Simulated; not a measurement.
## Relative stability

The two ends of one reaction step of CH10OSi2, closed shell (PBE0-D4/def2-TZVP).

A:

```xyz
14
angstrom
Si -0.2002 0.0945 0.4081
H 0.3664 -0.8959 -0.5454
O -0.6022 -0.6451 1.8088
Si -0.6030 -2.0135 2.6995
H -1.4154 0.7106 -0.1792
H 0.8076 1.1487 0.6831
H 1.5496 1.2008 -2.4101
C 0.6921 1.7767 -2.7580
H 0.2341 -1.8147 3.9094
H -1.9944 -2.3275 3.1094
H -0.0555 -3.1441 1.9027
H 0.4129 2.5104 -2.0018
H -0.1468 1.1067 -2.9454
H 0.9548 2.2928 -3.6810
```

B:

| atom | x (Å) | y (Å) | z (Å) |
| --- | --- | --- | --- |
| Si1 | -0.5501 | 1.1183 | 0.0092 |
| H2 | 2.5382 | -0.4828 | 0.1222 |
| O3 | -0.8265 | -0.4434 | 0.4227 |
| Si4 | -0.5285 | -1.6368 | 1.4942 |
| H5 | -1.7562 | 1.9195 | 0.3512 |
| H6 | 0.5993 | 1.6356 | 0.8045 |
| H7 | 2.3942 | -1.0868 | -0.2922 |
| C8 | -0.1928 | 1.2299 | -1.8095 |
| H9 | 0.4771 | -1.1967 | 2.4983 |
| H10 | -1.7873 | -2.0031 | 2.1921 |
| H11 | -0.0092 | -2.8248 | 0.7701 |
| H12 | -0.0336 | 2.2716 | -2.1016 |
| H13 | -1.0285 | 0.8373 | -2.3935 |
| H14 | 0.7040 | 0.6623 | -2.0679 |

Program: an electronic-structure code. Basis: def2-TZVPP. Cores are frozen in the correlated methods. B3LYP uses VWN-RPA correlation.

(1) Which structure is lower at CCSD(T), and by how much? (An estimate is asked for; the value comes from the calculation.)

No T1 diagnostic of these runs exceeds 0.011.

Results:

(1) The calculation gives: A, by 21.9 kJ/mol (electronic energy, against the other). By their contacts, A is a complex of Si₂H₆O ([SiH3][O][SiH3]) + CH₄ and B is a complex of CH₈OSi₂ ([CH3][SiH2][O][SiH3]) + H₂.

All methods give the same order:

```tsv
method	E(B) − E(A) (kJ/mol)
SPW92	13.9
PBE-D4	16.0
BLYP-D4	19.8
r2SCAN-D4	17.2
B97M-V	21.7
PBE0-D4	18.5
B3LYP-D4	22.1
r2SCAN0-D4	19.1
BHLYP-D4	25.9
CAM-B3LYP-D4	23.8
wB97X-V	20.8
wB97M-V	18.3
B2PLYP	25.2
PBE-QIDH	20.6
RPA on PBE	24.3
HF	40.8
MP2	17.6
CCSD	25.3
CCSD(T)	21.9
```

Labels in which every atom is bracketed show which atoms are joined, not bond orders.

For scale, one of the runs: CCSD(T)/def2-TZVPP, 286 basis functions, launched by `dft run in.yaml --threads 8 --pin off --events-out ev --progress --plain --max-ram 19148MiB`. Time: 110 s of wall clock on 8 CPU threads of an Arm Neoverse V1; the host was shared. Peak host memory: 8.2 GiB.
